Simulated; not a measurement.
The numbers below are computed, except where a source is named.
Species: the fermium ion Fm2+. Configuration: [Rn] 5f12. Level of theory: Dirac Kohn-Sham, PBE, spin-unpolarised, spherical densities, point nucleus; open shells fill j = l - 1/2 first (a radial shooting solver on a logarithmic mesh with Libxc functionals).

Radial electron density D(r) = 4 pi r^2 rho(r):

r (bohr),D(r) (e/bohr)
0.0006768,23.55
0.00091,33.66
0.001214,46.89
0.001632,64.54
0.002194,86.30
0.00295,111.0
0.003966,135.7
0.005332,155.2
0.007111,163.7
0.009561,158.9
0.01285,146.2
0.01728,142.1
0.02324,161.0
0.03124,190.6
0.04167,194.3
0.05602,167.8
0.07531,167.4
0.1013,195.2
0.1361,165.7
0.183,127.0
0.2441,145.8
0.3282,113.6
0.4413,58.89
0.5933,51.35
0.7977,39.18
1.064,23.32
1.43,13.01
1.923,5.345
2.586,1.312
3.476,0.1759
4.674,0.01154

D(r) has 4 maxima, at r = 0.00740, 0.0373, 0.105, 0.254 bohr, and minima at 0.0160, 0.0652, 0.183 bohr, inside which lie 2.12, 10.76, 30.22 electrons.

Timing: the run behind this took 0.22 s on one thread (processor not recorded).
